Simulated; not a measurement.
M(CO)(vinyl) with several metals: PBE0-D4/def2-SVP single points on relaxed structures, gas phase. Core potentials for Ag, Au, no spin–orbit coupling. Binding counts from free atoms in the multiplicity of their measured ground term, without zero-point energy. Singlets are spin-restricted. Names give formal oxidation states. The structures are stationary points that may keep the symmetry of their start.

```
                species  atoms    state            geometry  HOMO (eV)  LUMO (eV)  gap (eV)  binding per atom (eV)  point group (within 0.1 Å)
Au(CO)(vinyl) (C3H3AuO)      8  singlet   B3LYP-D4/def2-SVP      -7.11      -2.07      5.05                   4.39                          Cs
Cu(CO)(vinyl) (C3H3CuO)      8  singlet  r2SCAN-D4/def2-SVP      -6.54      -2.23      4.31                   4.39                          Cs
```

Problem. Estimate the rows for Ag(CO)(vinyl) (C3H3AgO) (singlet, r2SCAN-D4/def2-SVP geometry).

Solution. 
```json
{"species": "Ag(CO)(vinyl) (C3H3AgO)", "atoms": "8", "state": "singlet", "geometry": "r2SCAN-D4/def2-SVP", "HOMO (eV)": "-6.43", "LUMO (eV)": "-2.31", "gap (eV)": "4.12", "binding per atom (eV)": "4.24", "point group (within 0.1 Å)": "Cs"}
```

The gap (eV) runs from 4.12 (Ag(CO)(vinyl)) to 5.05 (Au(CO)(vinyl)).

Timing: 9 of the runs behind this (inputs of 8 atoms) took 0.8 to 25 s of wall time each (median 2.3 s), on 4 threads of Arm Neoverse V1 or Arm Neoverse V2. For example: PBE0-D4/def2-SVP single point (3 runs), 0.8 to 1.1 s each; B3LYP-D4/def2-SVP relaxation, 23 s. The times give a sense of scale, and aren't a controlled comparison. The hosts were shared, and the program was a development build.
